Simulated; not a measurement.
Species: sum formula AlN₂H₅, charge 0, multiplicity 1. SMILES: [NH2][AlH][NH2]

Atoms: N1, Al2, N3, H4, H5, H6, H7, H8. Bonds: N1-Al2, N1-H4, N1-H5, Al2-N3, Al2-H6, N3-H7, N3-H8.

Optimised bond lengths (Å) and angles (degrees) at several levels: HF/def2-TZVP with the program; B3LYP-D3(BJ)/def2-TZVP with the program; PBE0/def2-TZVP with the program.

```
coordinate  HF/def2-TZVP  B3LYP-D3(BJ)/def2-TZVP  PBE0/def2-TZVP
----------  ------------  ----------------------  --------------
N1-Al2             1.764                   1.773           1.770
N1-H4              0.994                   1.008           1.006
Al2-N3             1.764                   1.773           1.770
Al2-H6             1.575                   1.573           1.580
Al2-N1-H4          126.3                   126.3           126.5
Al2-N1-H5          123.8                   123.6           123.4
```
